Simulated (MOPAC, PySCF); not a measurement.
C$_{3}$H$_{6}$Si, SMILES `C(#CC)[SiH3]`, neutral singlet in the gas phase. 

Cartesian coordinates (Å):
```xyz
10

C     -1.4420     1.3879    -0.9405
C     -0.5096     0.4905    -0.2850
C      0.2752    -0.2649     0.2666
Si     1.4439    -1.3897     1.0881
H     -2.4393     1.3271    -0.4787
H     -1.5476     1.1374    -2.0070
H     -1.1004     2.4319    -0.8707
H      2.5526    -1.7491     0.1529
H      2.0252    -0.7311     2.2970
H      0.7419    -2.6400     1.5090
```
Charge 0, multiplicity 1.

All levels are single points at this geometry (PBE-D3(BJ)/def2-TZVP); Pople sets use spherical d functions. Orbital energies aren't observables, and empty levels follow the basis.

```tsv
level	HOMO (eV)	LUMO (eV)	gap (eV)	dipole (D)	vertical IE, Delta-SCF (eV)
PBE-D3(BJ)/def2-TZVP in PySCF	-6.51	-0.77	5.74	1.70	9.60
B3LYP/3-21G in PySCF	-7.24	0.60	7.84	1.44	–
B3LYP/6-311+G** in PySCF	-7.45	-0.13	7.32	1.59	–
B3LYP/6-31G* in PySCF	-7.15	0.39	7.54	1.59	9.62
SVWN5/6-31G* in PySCF	-6.29	-0.51	5.78	1.66	–
HF/3-21G in PySCF	-10.27	4.33	14.61	1.55	–
HF/STO-3G in PySCF	-8.09	10.05	18.15	0.21	–
PM6 in MOPAC	-10.44	0.62	11.06	1.95	–
PM7 in MOPAC	-10.51	1.51	12.02	0.98	–
```
